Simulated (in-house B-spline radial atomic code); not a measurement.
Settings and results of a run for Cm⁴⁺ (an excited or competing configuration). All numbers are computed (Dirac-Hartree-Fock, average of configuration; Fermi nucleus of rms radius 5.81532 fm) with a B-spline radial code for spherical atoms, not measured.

Command:
```bash
python run_scf.py task.json out
```
Settings (nuclear radius in fm, mass in u):
```
Z                96
configuration    [Rn] 5f5 7g1
hamiltonian      dirac
method           hf
spin_polarised   False
nucleus          fermi
rms_radius       5.81532
atomic_mass      247.07035
speed_of_light   137.035999084
```

Output (hartree, bohr):
```
 radial grid: 77 intervals, B-splines of order 8, outer radius 52.1277 bohr

 iter        energy (Eh)    residual
    1      -31301.555460    2.10e+00
    2      -31316.562901    4.23e-01
    3      -31319.919925    1.30e-01
    4      -31320.248683    4.83e-02
    5      -31320.287138    1.42e-02
    6      -31320.291692    3.54e-03
    7      -31320.292026    6.24e-04
    8      -31320.292035    1.36e-04
    9      -31320.292035    5.67e-06
   10      -31320.292035    6.43e-07

 total energy                    -31320.29204
 kinetic                           39212.7383
 electron-nucleus                 -81443.8600
 electron-electron                 10910.8296

 first-order corrections (not in the total)
   Gaunt                            49.1552
   retardation                      -5.1579
   frequency dependence             -1.2378
   self-energy                      40.8735
   Uehling                         -10.9018
   Wichmann-Kroll                    0.6081
   recoil                            0.0387

 orbital      occ     eigenvalue          <r>       <r^2>       <1/r>     <1/r^3>       r_max    small
 1s1/2      2.000     -4750.2828    0.0128071 0.000231814     132.363           -    0.007512  1.41e-01
 2s1/2      2.000      -910.9005     0.052883  0.00338788     33.8028           -     0.04544  3.35e-02
 2p1/2      2.000      -878.8153    0.0426071  0.00231596     33.7453           -     0.03207  3.36e-02
 2p3/2      4.000      -704.4714      0.05336  0.00347306     23.9323     41202.1      0.0415  2.79e-02
 3s1/2      2.000      -238.0563     0.137843   0.0219178     12.2487           -      0.1285  1.16e-02
 3p1/2      2.000      -223.4435     0.129277   0.0196331     12.1486           -      0.1187  1.15e-02
 3p3/2      4.000      -182.4346     0.148483   0.0256675     9.55763     10445.8      0.1372  9.87e-03
 3d3/2      4.000      -159.6563     0.127908   0.0192092     9.44029     1857.55      0.1053  9.73e-03
 3d5/2      6.000      -151.6026     0.133516   0.0208036     8.94015     1395.67      0.1102  9.32e-03
 4s1/2      2.000       -65.5837     0.298443     0.10066     5.24342           -      0.2854  4.25e-03
 4p1/2      2.000       -58.8625      0.29621   0.0999655     5.13308           -      0.2812  4.15e-03
 4p3/2      4.000       -47.8068     0.332367    0.125525     4.27124     2837.78      0.3159  3.55e-03
 4d3/2      4.000       -37.1473     0.327656    0.123674     4.08814     479.111      0.3034  3.33e-03
 4d5/2      6.000       -35.1316      0.33843    0.131702       3.913     350.352      0.3134  3.18e-03
 5s1/2      2.000       -17.1408     0.616854     0.42497     2.33278           -      0.5879  1.39e-03
 5p1/2      2.000       -14.3514     0.638381    0.457206     2.22389           -      0.6023  1.29e-03
 5p3/2      4.000       -11.6054     0.713097    0.570076      1.9093     682.286      0.6714  1.09e-03
 4f5/2      6.000       -21.0750      0.32436    0.122557     3.64915     88.0389      0.2646  2.81e-03
 4f7/2      8.000       -20.5382     0.329579    0.126374     3.58361     82.0119       0.269  2.75e-03
 5d3/2      4.000        -7.3810     0.786695    0.701537     1.69261     97.6313      0.7172  8.85e-04
 5d5/2      6.000        -6.9571     0.812895    0.748671     1.62568     70.1917        0.74  8.35e-04
 6s1/2      2.000        -4.3737      1.32237      1.9465     1.01295           -       1.229  3.64e-04
 6p1/2      2.000        -3.4048      1.43095      2.2856     0.92829           -       1.315  3.14e-04
 6p3/2      4.000        -2.8498      1.61466     2.90451    0.800474     126.582       1.482  2.48e-04
 5f5/2      2.143        -2.5241      1.08495     1.38098     1.19433     10.3476      0.8884  4.80e-04
 5f7/2      2.857        -2.4677      1.10562     1.43445     1.17015     9.48957      0.9034  4.64e-04
 7g7/2      0.444        -0.2585      12.4189     175.361    0.107199  0.00597332       13.87  7.57e-06
 7g9/2      0.556        -0.2586      12.4077     175.076    0.107376  0.00602779       13.86  7.60e-06
```

Time taken, with all properties: 2.1 s on 1 thread of Arm Neoverse V2, with other jobs on the host.

For the Dirac Hamiltonian the kinetic term is c α·p + (β - 1)c².
